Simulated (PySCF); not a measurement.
Compound: C₄HF₅N (doublet state).
Cartesian coordinates in Å at the GFN2-xTB level; atoms count from 1:
```xyz
11
C4HF5N angstrom
N     -0.5544    2.8060   -0.3572
C     -0.3385    1.6756   -0.2342
C     -0.0825    0.3377   -0.0973
C     -1.1746   -0.6829    0.0146
F     -2.3887   -0.1317   -0.1342
F     -1.0494   -1.6412   -0.9306
C      1.3353   -0.1629   -0.0705
F      1.4540   -1.2336    0.7276
F      1.7613   -0.5330   -1.2841
F      2.1868    0.7597    0.3792
H     -1.1439   -1.1910    1.0006
```

The hyperfine couplings belong to this conformer and change with its torsions.

Identity: `N#C[C](C(F)F)C(F)(F)F` [radical].

Computed, not measured: PySCF 2.14.0, UKS B3LYP, pcH-1 on C F H N, non-relativistic, mean-field spin-orbit, GIAO. Geometry: GFN2-xTB, one conformer, isolated molecule. A GFN2-xTB geometry isn't a minimum of the functional, and hyperfine couplings can be far from their values at a DFT geometry. No stability test was run, so a lower SCF solution isn't excluded.

Give the principal g shifts and their parts.

```tsv
Δg (ppm)	1	2	3
relativistic mass correction	-198	-198	-198
gauge correction	12	55	46
orbital Zeeman/spin–orbit	281	598	1071
total	95	455	920
```

So g = 2.00241, 2.00277, 2.00324 and g_iso = 2.00281; the tensor is rhombic: the two nearest values differ by 44 % of g3 − g1. 

What effective moment and Curie constant follow for a powder?

With the mean of g² = 4.0112 and S(S+1) = 0.75: μ_eff = √(⟨g²⟩S(S+1)) = 1.734 μB and χT = 0.12505·⟨g²⟩·S(S+1) = 0.376 cm³ K/mol (cgs; spin-Hamiltonian part alone).

At 9.469 GHz, how far is the centre of the isotropic spectrum from where a free electron (g = 2.002319) resonates?

B = hν/(g μB) with μB/h = 13.99624 MHz/mT gives 337.88 mT for the free electron and 337.79 mT at g_iso, 0.08 mT lower.

In a frozen sample, at which fields do the three g values resonate at 9.5, 34, 94 and 263 GHz (hyperfine left aside), and which band first spreads them over more than twice a line width of 1.0 mT?

```json
{"band": "X", "GHz": "9.5", "B(g3) mT": "338.83", "B(g2) mT": "338.91", "B(g1) mT": "338.97", "spread mT": "0.14"}
{"band": "Q", "GHz": "34.0", "B(g3) mT": "1212.65", "B(g2) mT": "1212.93", "B(g1) mT": "1213.15", "spread mT": "0.50"}
{"band": "W", "GHz": "94.0", "B(g3) mT": "3352.61", "B(g2) mT": "3353.39", "B(g1) mT": "3353.99", "spread mT": "1.38"}
{"band": "J", "GHz": "263.0", "B(g3) mT": "9380.18", "B(g2) mT": "9382.36", "B(g1) mT": "9384.05", "spread mT": "3.86"}
```

The spread grows in proportion to the frequency. J band is the first where it exceeds 2.0 mT.

The Mulliken spin populations are largest on C3 (+0.81), N1 (+0.41) and C2 (-0.22). The angles at C3 add up to 360.0°, so it is planar.

The HOMO–LUMO gaps are 7.58 eV among the α and 5.09 eV among the β orbitals.

Time: 69 s wall (with the writing of density and orbital grids); peak memory 1.0 GiB. Hardware: Arm Neoverse V1, one thread, no GPU, shared host with 32 logical CPUs at a one-minute load of 12.
